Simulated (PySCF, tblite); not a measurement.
Isomers of C5H2F3 (doublet state), one GFN2-xTB conformer each. Single-point energies are computed at B3LYP/pcH-1 (PySCF, gas phase, no added dispersion term), electronic only. GFN2-xTB treats the open shell by occupation alone, and not every SCF solution was tested for stability.

```json
{"SMILES": "[CH2]C#CC(F)=C(F)F", "GFN2-xTB relative energy (kcal/mol)": "0.4"}
{"SMILES": "C#C/C(F)=C(\\F)[CH]F", "GFN2-xTB relative energy (kcal/mol)": "0.0"}
```

Conformers: `[CH:1]#[C:2]/[C:3]([F:4])=[C:5](\[F:6])[CH:7][F:8]` (doublet state) with C3–C5–C7–F8 180°.

Question: What does B3LYP/pcH-1 give for the same structures?

Answer: 
| SMILES | B3LYP/pcH-1 E (Eh) | B3LYP/pcH-1 (kcal/mol) | GFN2-xTB (kcal/mol) | point group |
| --- | --- | --- | --- | --- |
| [CH2]C#CC(F)=C(F)F | -491.13996 | 0.0 | 0.4 | Cs |
| C#C/C(F)=C(\F)[CH]F | -491.13547 | 2.8 | 0.0 | Cs |

GFN2-xTB puts C#C/C(F)=C(\F)[CH]F lowest instead. As drawn, the lower has two fluorines on one carbon, which the higher lacks. Neighbours under 5.0 kcal/mol apart ([CH2]C#CC(F)=C(F)F and C#C/C(F)=C(\F)[CH]F) can change places with a better method, another conformer or zero-point energy.

Question: What happens when harmonic zero-point energies from GFN2-xTB frequencies are added?

Answer: 
```csv
SMILES,ZPE (kcal/mol),electronic (kcal/mol),with ZPE (kcal/mol)
[CH2]C#CC(F)=C(F)F,31.7,0.0,0.0
C#C/C(F)=C(\F)[CH]F,32.0,2.8,3.2
```

The zero-point energies span 0.3 kcal/mol. The order is unchanged.

Wall times with 10 atoms in the input: PySCF (2 runs), 32 to 51 s each. They ran on one thread of Arm Neoverse V1 or Arm Neoverse V2. The times give a sense of scale. The hosts were shared, so the times are rough.
